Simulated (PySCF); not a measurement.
Geometries of 3 isomers of C6H8Ge, from PySCF 2.14.0, PBE0-D3(BJ)/def2-SVP geometry optimisation, gas phase. One conformer each, no zero-point energy, no frequencies.

Question: Which isomer lies lowest at this level?
A.
```xyz
15
angstrom
C     -2.834   -2.040    0.322
C     -2.108   -1.085    0.521
Ge    -1.002    0.440    0.819
C     -1.568    1.886   -0.350
C      0.791   -0.047    0.439
C      1.944   -0.355    0.197
C      3.315   -0.733   -0.095
H     -3.468   -2.892    0.149
H     -1.117    0.828    2.302
H     -0.926    2.765   -0.195
H     -1.488    1.565   -1.399
H     -2.611    2.159   -0.139
H      3.970   -0.547    0.771
H      3.711   -0.161   -0.949
H      3.381   -1.803   -0.346
```
B.
```xyz
15
angstrom
Ge    -0.054   -0.004   -0.035
C     -0.004   -0.008    1.874
C     -0.012   -0.017    3.090
H     -0.012   -0.024    4.166
C      1.752   -0.023   -0.653
C      2.897   -0.029   -1.065
H      3.910   -0.036   -1.426
C     -0.918    1.626   -0.648
H     -0.895    1.673   -1.746
H     -0.395    2.505   -0.245
H     -1.963    1.649   -0.310
C     -0.955   -1.613   -0.650
H     -1.990   -1.630   -0.281
H     -0.429   -2.503   -0.277
H     -0.965   -1.642   -1.749
```
C.
```xyz
15
angstrom
C      2.735   -0.099    0.255
C      1.730    0.228   -0.570
C      0.299    0.112   -0.293
C     -0.647    0.529   -1.173
Ge    -2.393    0.205   -0.397
C     -1.533   -0.544    1.176
C     -0.203   -0.473    0.982
H      3.774    0.033   -0.053
H      2.567   -0.502    1.257
H      1.976    0.631   -1.559
H     -0.383    0.973   -2.135
H     -3.210    1.483   -0.125
H     -3.270   -0.790   -1.180
H     -1.973   -0.965    2.082
H      0.514   -0.836    1.724
```

Answer: C. That is `C=CC1=[CH][GeH2][CH]=C1`, 38.2 kcal/mol below the next.

```json
{"SMILES": "C=CC1=[CH][GeH2][CH]=C1", "atoms numbered as above": "[CH2:1]=[CH:2][C:3]1=[CH:4][GeH2:5][CH:6]=[CH:7]1", "E (Eh)": "-2309.42613", "relative (kcal/mol)": "0.0", "relative (kJ/mol)": "0.0", "dipole (D)": "0.41"}
{"SMILES": "C#[C][Ge@H]([CH3])[C]#CC", "atoms numbered as above": "[CH:1]#[C:2][Ge@H:3]([CH3:4])[C:5]#[C:6][CH3:7]", "E (Eh)": "-2309.36531", "relative (kcal/mol)": "38.2", "relative (kJ/mol)": "159.7", "dipole (D)": "1.20"}
{"SMILES": "C#[C][Ge]([CH3])([CH3])[C]#C", "atoms numbered as above": "–", "E (Eh)": "-2309.36397", "relative (kcal/mol)": "39.0", "relative (kJ/mol)": "163.2", "dipole (D)": "0.80"}
```

Run times: 3 timed runs behind this (PBE0-D3(BJ)/def2-SVP geometry optimisation; inputs of 15 atoms) took 71 s to 2.5 min of wall time each, on one thread of Arm Neoverse N1 or Arm Neoverse V1. The hosts were shared with other jobs.
